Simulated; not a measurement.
A set of 12 reactions (group exchange), with CCSD(T)/CBS values in kJ/mol:

```
                                                                        reaction      ΔE
                           `[SiH3]Cl` + `B[SiH](C)C` → `B[SiH](C)[SiH3]` + `CCl`   148.7
                                 `[F][Sn][Cl]` + `CCC` → `C[CH](C)[Sn][F]` + HCl   177.5
                       `N[Si](O)(O)[TeH]` + `CNCO` → `CNC[TeH]` + `N[Si](O)(O)O`   -84.9
                    `O[SiH2][AlH][SiH3]` + `OO` → `O[SiH3]` + `[OH][AlH][SiH2]O`  -562.4
                           `BCO[SiH2][AlH2]` + CH₃NH₂ → `BCCN` + `O[SiH2][AlH2]`   -65.1
                                   `CN[SiH](N)S` + `CCF` → `C[SiH](N)S` + `CNCF`    57.9
`B/C=C(/N)F` + `C[CH2][Al]([CH3])[OH]` → `[BH2][Al]([CH3])[CH2]C` + `N/C(F)=C\O`   320.4
                               `C[CH2][Ge][O]C` + CH₃SH → `C[O][Ge][SH]` + `CCC`  -128.6
          `[CH3][GeH2][AlH][Cl]` + `O=CO` → `[CH3][GeH2][C](=O)O` + `[AlH2][Cl]`    44.0
 `O[SiH2][AlH][SiH3]` + `C=[CH][AlH2]` → `C=[C]([AlH2])[SiH2]O` + `[AlH2][SiH3]`   -20.3
                         `[BH2][AlH][BH]O` + `C=CF` → `C=C(F)BO` + `[BH2][AlH2]`   -67.3
                                     `C[Se]C(O)O` + `FBF` → `C[Se]B(F)F` + `OCO`   -88.8
```

Computed with an electronic-structure code on PBE0-D4/def2-TZVP structures; ΔE is electronic, products minus reactants. CBS: MP2 limit from def2 TZ/QZ plus the TZ coupled-cluster correction, frozen cores. This one scheme is used for every species. Double bonds are as drawn, so ΔE can hold a change between cis and trans. DFT in def2-TZVPP. B3LYP here is the variant with VWN-RPA as its local correlation; programs differ in this. Elements past krypton have def2 core potentials. For Ge, Se, Sn, Te outer-core shells are correlated without core-valence functions, which leaves a few kJ/mol of doubt a bond. Scalar relativity is left out up to krypton. Each species was taken in one conformer, which may not be the lowest.

Problem. Give the mean, mean absolute and largest difference (level minus CCSD(T)/CBS, kJ/mol) for: PBE-D4, r2SCAN-D4, B3LYP-D4, ωB97M-V, r2SCAN, PBE0, B3LYP, HF/def2-TZVPP, MP2/def2-TZVPP, SCS-MP2/def2-TZVPP, CCSD/def2-TZVPP, CCSD(T)/def2-TZVPP, HF/CBS(def2), MP2/CBS(def2). (An estimate is asked.)

Solution. The program gave:
```csv
level,mean,mean absolute,largest
PBE-D4,5.8,14.6,58.5
r2SCAN-D4,3.2,7.9,17.8
B3LYP-D4,2.8,6.3,17.2
ωB97M-V,1.1,4.6,7.3
r2SCAN,3.2,8.1,17.1
PBE0,4.6,11.1,35.2
B3LYP,3.6,7.1,22.0
HF/def2-TZVPP,0.7,10.1,-30.8
MP2/def2-TZVPP,-2.4,7.5,-25.7
SCS-MP2/def2-TZVPP,-1.5,4.9,-16.1
CCSD/def2-TZVPP,-0.4,1.5,-3.5
CCSD(T)/def2-TZVPP,-0.4,2.4,9.5
HF/CBS(def2),0.6,11.0,-36.2
MP2/CBS(def2),-2.0,8.5,-35.2
```

The largest T1 diagnostic in the set is 0.016, for `O=CO` (customary mark 0.02).

CCSD(T)/CBS is a level of theory with its own doubt, and the functionals carry their triple-zeta basis error, so these figures describe this set and don't rank the functionals.

Wall times of runs on species here (2 to 15 atoms): PBE-D4/def2-TZVPP single point (46 runs), 0.25 to 7.5 s each on 2 to 4 threads, plus one NVIDIA H100 GPU for one of the runs; r2SCAN-D4/def2-TZVPP single point (46 runs), 0.6 to 9 s each on 2 to 4 threads, plus one NVIDIA H100 GPU for one of the runs; wB97M-V/def2-TZVPP single point (46 runs), 0.8 to 19 s each on 2 to 4 threads, plus one NVIDIA H100 GPU for one of the runs; PBE0-D4/def2-TZVP vibrational analysis (37 runs), 1.5 s to 5.1 min each on 2 to 4 threads, plus one NVIDIA H100 GPU for one of the runs. They ran on various AMD EPYC, Arm Neoverse and Intel Xeon processors (where recorded). Some hosts and some GPUs were shared, so the times are rough. The program was a development build.
